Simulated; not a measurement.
PBE-D3(BJ) against CCSD(T) for [LaCl2]+, multiplicity 1. Each level is taken at its own relaxed geometries (where no basis is named, def2-TZVP with def2 ECPs; correlated levels with the program's default frozen cores; DFT functionals carry a dispersion term only where D3 is named).

The structure compared is the lowest at CCSD(T) among those that both levels reach and that pass the checks made (modes over 15 cm⁻¹, clear bonding, no singlet with degenerate open orbitals and, where defined, T1 under 0.022 for singlets or 0.03 for open shells and <S²> within 0.1 of the pure value). Its geometry at CCSD(T):

```xyz
3

La     0.0000     0.0000    -0.9719
Cl     2.0541     0.0000     0.4859
Cl    -2.0541     0.0000     0.4859
```
Charge +1, spin multiplicity 1.

```
quantity                               PBE-D3(BJ)  B3LYP (VWN5)-D3(BJ)  CCSD(T)  PBE-D3(BJ) − CCSD(T)
-------------------------------------  ----------  -------------------  -------  --------------------
mean Cl–La bond (Å)                         2.505                2.518    2.519                -0.014
highest mode (cm⁻¹)                           373                  372      379                    -6
harmonic zero-point energy (kcal/mol)        1.18                 1.17     1.19                 -0.01
```

The ab initio and DFT runs are restricted. CCSD(T) started from a stationary point reached with B3LYP (VWN5)-D3(BJ)/def2-TZVP with def2 ECPs. Only some starts were tried; other isomers or loose complexes may lie lower. Modes are matched by rank, not by symmetry. 

CCSD(T) is a level with limits of its own, so these are differences from it and not errors. Differences are taken before rounding.
Like structures have the same bonds, angles within 12° and torsions within 30°; open shells and d-metal species must also agree within 0.045 Å and 12 % in the top mode, and such a diatomic may not be both longer by over 0.015 Å and stiffer by over 3 % at one level, to screen out the grossest mismatches of electronic state.
Spin–orbit coupling is left out, which matters for heavy atoms.
CCSD(T): Frozen orbitals beyond the core potentials: 10.
Bonds are judged by distance (1.2 times the sum of covalent radii, 1.32 for bridging hydrogen, 1.5 where pieces are held stiffly; atoms across a flat four-ring of two O, N, S or halogen bridges, and doubly bridged s-block atoms, are not joined).
